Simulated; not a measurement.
Calculated with an electronic-structure code (gas phase, PBE0-D4/def2-TZVP geometries, no zero-point term in ΔE). CBS: MP2 limit from def2 TZ/QZ plus the TZ coupled-cluster correction, frozen cores. This one scheme is used for every species. Functionals use def2-TZVPP. B3LYP here is the variant with VWN-RPA as its local correlation; programs differ in this. Each species was taken in one conformer, which may not be the lowest.

`C[SiH2][AlH][OH]` + `O[SiH3]` → `C[SiH2][AlH][O][SiH3]` + H₂O  (ligand exchange at the Al–O bond)

`C[SiH2][AlH][OH]`:

Z-matrix (Å, degrees):
```
C
Si 1 1.881
H 1 1.092 2 110.6
H 1 1.092 2 110.6 3 -119.2
H 1 1.092 2 111.0 3 120.4
Al 2 2.449 1 113.6 3 60.3
H 2 1.496 1 109.6 3 -177.5
H 2 1.495 1 109.6 3 -62.3
O 6 1.702 2 115.2 1 3.3
H 6 1.593 2 126.6 1 -176.8
H 9 0.956 6 123.1 2 179.7
```

`O[SiH3]`:

Cartesian coordinates in Å:
```
O 1.065 -0.712 0.018
Si -0.359 0.110 0.125
H 1.687 -0.444 -0.659
H -0.139 1.554 0.410
H -1.106 -0.515 1.240
H -1.148 0.008 -1.134
```

`C[SiH2][AlH][O][SiH3]`:

```xyz
14

C     1.185   -1.009    1.419
Si    1.025    0.866    1.483
Al   -0.341    1.779   -0.339
O    -1.073    0.672   -1.389
Si   -1.548   -0.717   -2.082
H     1.656   -1.326    0.486
H     1.790   -1.377    2.250
H     0.203   -1.484    1.473
H     2.384    1.487    1.448
H     0.431    1.272    2.794
H    -0.616    3.311   -0.638
H    -0.891   -0.876   -3.406
H    -1.183   -1.884   -1.230
H    -3.023   -0.714   -2.271
```

H₂O:

Z-matrix (Å, degrees):
```
O
H 1 0.960
H 1 0.960 2 105.1
```

```csv
level,ΔE (kJ/mol),difference from CCSD(T)/CBS
PBE-D4,-19.8,6.4
PBE0-D4,-23.6,2.6
r2SCAN,-19.6,6.6
B3LYP,-17.6,8.6
HF/def2-TZVPP,-25.3,0.9
MP2/def2-TZVPP,-24.1,2.1
SCS-MP2/def2-TZVPP,-24.0,2.2
CCSD(T)/def2-TZVPP,-24.7,1.5
HF/def2-QZVPP,-26.7,-0.5
CCSD/CBS(def2),-26.4,-0.2
CCSD(T)/CBS,-26.2,0
```

Largest T1 diagnostic among the species: 0.012.

The D4 term adds −7.5 kJ/mol with B3LYP and −4.6 kJ/mol with PBE0; it sums over pairs of atoms, weighted by their polarisabilities, and B3LYP, whose exchange is more repulsive, gets the larger term. From PBE to PBE0 (25 % exact exchange), in def2-TZVPP and without D4, ΔE moves by −3.9 kJ/mol.

CCSD(T)/CBS has its own doubt, a few kJ/mol and more with outer-core shells, so smaller differences from it don't rank the levels.

Wall times of runs on species here (3 to 14 atoms): CCSD(T)/def2-QZVPP single point, 1.4 s on 2 threads; PBE-D4/def2-TZVPP single point (4 runs), 0.25 to 2.8 s each on 2 to 4 threads; PBE0-D4/def2-TZVPP single point (4 runs), 0.2 to 3.4 s each on 2 to 4 threads; PBE0-D4/def2-TZVP vibrational analysis (3 runs), 0.8 s to 2.4 min each on 2 threads; MP2/def2-QZVPP single point (3 runs), 4.3 to 30 s each on 2 to 4 threads; CCSD(T)/def2-TZVPP single point (4 runs), 0.3 s to 7.1 min each on 2 to 4 threads. The processor was Intel Xeon Platinum 8488C (where recorded). Some hosts were shared, and the program was a development build.
